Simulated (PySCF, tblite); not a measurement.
Isomers of C5H8Cl2Si. Computed with GFN2-xTB (tblite): harmonic, unscaled wavenumbers at the GFN2-xTB geometry, gas phase. This tight-binding method is rough: wavenumbers can miss measured ones by several per cent, in bad cases by 10 to 20. Modes of hydrogen on silicon can be 10 to 20 % off. One conformer each.

Electronic energies: PBE0/pcSseg-1 single points on the GFN2-xTB geometries (PySCF, gas phase).

```csv
SMILES,"electronic energy, lowest = 0 (kcal/mol)"
CCC#C[SiH2]C(Cl)Cl,27.5
ClC(Cl)C1=C[SiH2]CC1,0.0
ClC(Cl)[SiH2]C1=CCC1,29.2
C=C=C([SiH2]C)C(Cl)Cl,28.1
ClC(Cl)C=C1C[SiH2]C1,19.1
```

Question: How do GFN2-xTB zero-point energies change the relative energies?

Answer: 
```json
{"SMILES": "ClC(Cl)C1=C[SiH2]CC1", "ZPE (kcal/mol)": "70.1", "of it from modes above 1550 cm⁻¹": "34.5", "electronic (kcal/mol)": "0.0", "with ZPE, lowest = 0 (kcal/mol)": "0.0", "lowest mode (cm⁻¹)": "36", "rings": "1"}
{"SMILES": "ClC(Cl)C=C1C[SiH2]C1", "ZPE (kcal/mol)": "69.0", "of it from modes above 1550 cm⁻¹": "34.8", "electronic (kcal/mol)": "19.1", "with ZPE, lowest = 0 (kcal/mol)": "18.0", "lowest mode (cm⁻¹)": "18", "rings": "1"}
{"SMILES": "CCC#C[SiH2]C(Cl)Cl", "ZPE (kcal/mol)": "68.5", "of it from modes above 1550 cm⁻¹": "35.5", "electronic (kcal/mol)": "27.5", "with ZPE, lowest = 0 (kcal/mol)": "25.9", "lowest mode (cm⁻¹)": "10", "rings": "0"}
{"SMILES": "C=C=C([SiH2]C)C(Cl)Cl", "ZPE (kcal/mol)": "67.0", "of it from modes above 1550 cm⁻¹": "35.4", "electronic (kcal/mol)": "28.1", "with ZPE, lowest = 0 (kcal/mol)": "25.1", "lowest mode (cm⁻¹)": "13", "rings": "0"}
{"SMILES": "ClC(Cl)[SiH2]C1=CCC1", "ZPE (kcal/mol)": "69.3", "of it from modes above 1550 cm⁻¹": "34.6", "electronic (kcal/mol)": "29.2", "with ZPE, lowest = 0 (kcal/mol)": "28.3", "lowest mode (cm⁻¹)": "5", "rings": "1"}
```

The zero-point energies span 3.1 kcal/mol, from `C=C=C([SiH2]C)C(Cl)Cl` to `ClC(Cl)C1=C[SiH2]CC1`. The lowest isomer stays, but the order above it changes.

Question: And how do the electronic energies of GFN2-xTB itself compare?

Answer: `ClC(Cl)C1=C[SiH2]CC1` 0.0; `ClC(Cl)C=C1C[SiH2]C1` 12.9; `CCC#C[SiH2]C(Cl)Cl` 25.9; `C=C=C([SiH2]C)C(Cl)Cl` 29.9; `ClC(Cl)[SiH2]C1=CCC1` 23.4 kcal/mol, lowest = 0. Against the energies above, taken from the same isomer `ClC(Cl)C1=C[SiH2]CC1`, the largest difference is 6.2 kcal/mol.

Wall-clock times with 16 atoms in the input: PBE0/pcSseg-1 NMR shielding in PySCF (5 runs), 24 to 74 s each. They ran on one thread of AMD EPYC 9R45 or Arm Neoverse N1. The times give a sense of scale. The hosts were shared with other jobs, which can slow a run.
